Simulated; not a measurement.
Results of a calculation; reference values are marked as such.
The nobelium ion No3+, 99 electrons, occupied as [Rn] 5f13. Code: a radial shooting solver on a logarithmic mesh with Libxc functionals. Model: scalar-relativistic Kohn-Sham, r2SCAN, spin-polarised, spherical densities, finite nucleus; open shells are filled with parallel spins first (spin-orbit coupling, left out, can overturn this in heavy ions); meta-GGA in the generalised Kohn-Sham scheme; Fermi nuclear charge, rms radius 5.9 fm (estimated from 0.836 A^(1/3) + 0.57 fm).

Local quantities along the radius. ELF = 1/(1 + alpha^2) is the electron localisation function; alpha = (tau - tau_W)/tau_unif compares the Pauli kinetic energy density with that of the uniform gas (summed over spins). tau is taken from the large components.

```
   r/bohr * ELF (the largest magnitude, 1, reaches the edge; | marks zero)
0.0005715 |                                                      *
0.0007808 |                                                      *
 0.001067 |                                                      *
 0.001457 |                                                      *
 0.001991 |                                                      *
  0.00272 |                                                      *
 0.003716 |                                                      *
 0.005076 |                                                     *
 0.006935 |                                                   *
 0.009474 |                                         *
  0.01294 |                       *
  0.01768 |                  *
  0.02416 |                              *
    0.033 |                                        *
  0.04509 |                                  *
  0.06159 |                   *
  0.08415 |                            *
    0.115 |                                     *
    0.157 |                   *
   0.2146 |                            *
   0.2931 |                                     *
   0.3972 |                 *
   0.5427 |                            *
   0.7414 |                                *
    1.013 |                        *
    1.384 |                            *
     1.89 |                       *
    2.583 |     *
    3.528 *
     4.82 *
```

On this mesh the ELF has minima near r = 0.018, 0.062, 0.18, 0.47, 1.0 bohr, which separate the shells, and maxima near 0.033 (0.75), 0.11 (0.69), 0.29 (0.70), 0.64 (0.64), 1.4 (0.53).

Self-consistent cycle (total energy in hartree, residual of the potential): 1: -36504.08577, 3e+01; 2: -36537.40822, 1e+01; 3: -36544.00791, 2e+00; 4: -36543.73394, 2e+00; 5: -36544.23508, 4e-01; 6: -36544.33431, 9e-02; 7: -36544.33830, 9e-03; 8: -36544.33836, 6e-03; 9: -36544.33837, 2e-04; 10: -36544.33837, 7e-05; 11: -36544.33837, 4e-05; 12: -36544.33837, 5e-06.

Time and hardware: the run behind this took 0.37 s of wall time on one thread of Arm Neoverse V1. The host was shared with other jobs, which can slow a run.
